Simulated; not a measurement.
Results of a calculation; reference values are marked as such.
Q: Neutral roentgenium, [Rn] 5f14 6d10 7s1. Code: a radial shooting solver on a logarithmic mesh with Libxc functionals. Model: non-relativistic Kohn-Sham, exchange-only PBE, spin-polarised, spherical densities, point nucleus. Every spin shell is full or empty, so the densities are truly spherical. Functionals are evaluated on that one density, not self-consistently. Rank these orbital-free kinetic functionals by their error against the exact value of the orbitals, and give that value: Thomas-Fermi, von Weizsacker, TF + vW, TF + vW/9, TF + vW/5, LC94, APBEK, revAPBEK, Perdew 92, Thakkar, Pearson, LKT, PG1, DePristo-Kress, Ernzerhof.

A: Exact: 40074.2 hartree. From best to worst, with 100 (|E| - |E exact|)/|E exact| (equal figures are ties): LC94 +0.04, APBEK +0.05, revAPBEK +0.17, DePristo-Kress -0.20, Ernzerhof -0.45, Perdew 92 -0.61, TF + vW/9 -0.62, Pearson -0.74, Thakkar -0.86, TF + vW/5 +2.20, Thomas-Fermi -4.14, PG1 +10.94, LKT +14.08, TF + vW +27.55, von Weizsacker -68.31.

Timing: the run behind this needed 0.34 s of wall time on one thread (processor not recorded).
